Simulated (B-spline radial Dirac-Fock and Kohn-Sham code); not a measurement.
**Run log: Am**

ΔSCF core binding energies without Breit or QED terms, calculated with an atomic code on a B-spline grid. Keys: rel is the Hamiltonian (dirac, or spin-free x2c and nr, where L3 and M5 stand for the whole 2p and 3d shells), method is hf or an exchange,correlation pair (spin-unpolarised, also for the hole states), nuc the nuclear model, radius_factor scales its radius, rmax is the box in bohr, h the logarithmic mesh step, order the B-spline order, points the quadrature points per cell, c_factor scales the speed of light, and damp, ndamp, maxit and tol steer the iteration. The run stops when the commutator error falls below 10·tol·max(1, Z/10), or the numerical noise floor, and the energy has settled to about 1e-8 Ha; the virial ratio is −V/T.

Input (task.json):

```json
{"items": [{"Z": 95, "q": 0, "cfg": [[1, 0, 2], [2, 0, 2], [2, 1, 6], [3, 0, 2], [3, 1, 6], [3, 2, 10], [4, 0, 2], [4, 1, 6], [4, 2, 10], [4, 3, 14], [5, 0, 2], [5, 1, 6], [5, 2, 10], [5, 3, 7], [6, 0, 2], [6, 1, 6], [7, 0, 2]], "A": 243, "rrms": 5.9048, "do": "settings", "holes": ["K", "L3", "M5"],
  "settings": [{"rel": "dirac", "method": "lda,vwn", "nuc": "fermi", "radius_factor": 1.0, "rmax": 45.0, "h": 0.3, "order": 8, "points": 10, "c_factor": 1.0, "maxit": 51, "damp": 0.5, "ndamp": 3, "tol": 1e-08, "cfg": "1s2 2s2 2p6 3s2 3p6 3d10 4s2 4p6 4d10 4f14 5s2 5p6 5d10 5f7 6s2 6p6 7s2 7p2"}]}]}
```

Command: `python xray2_run.py task.json out`

Ground-state iterations:

```
iter   energy (Ha)        error
   1   -30464.42272952  3.47e+00
   2   -30468.11412123  7.56e-01
   3   -30479.82757211  1.66e-01
   4   -30481.00781500  4.76e-02
   5   -30480.90114947  5.46e-02
   6   -30464.54371071  4.35e-01
   7   -30480.99262716  3.52e-02
   8   -30480.84810423  2.98e-02
   9   -30481.02653418  2.32e-02
  10   -30480.88566422  2.21e-02
  11   -30481.04075966  4.68e-03
  12   -30481.04190075  3.61e-03
  13   -30481.03988438  4.40e-03
  14   -30481.04117146  3.78e-03
  15   -30481.04147365  3.67e-03
  23   -30481.04376329  2.59e-03
  31   -30481.04644419  2.73e-06
  32   -30481.04644419  4.02e-07
```

The ground state converged in 32 iterations, with total energy -30481.04644 Ha, virial ratio 1.80367 and highest orbital energy 1.00 eV. Holes are computed only in closed shells, and unreliable hole states are left out.

Problem. One setting is unsound. Which, and why?

Solution. cfg describes an anion whose outer electrons are not bound. With the default settings (Dirac Hartree-Fock): The ground state converged in 12 iterations, with total energy -30481.68451 Ha, virial ratio 1.80389 and highest orbital energy -5.20 eV. ΔSCF binding energies: K (1s) 125797.4 eV, L3 (2p3/2) 18577.8 eV, M5 (3d5/2) 3903.9 eV.
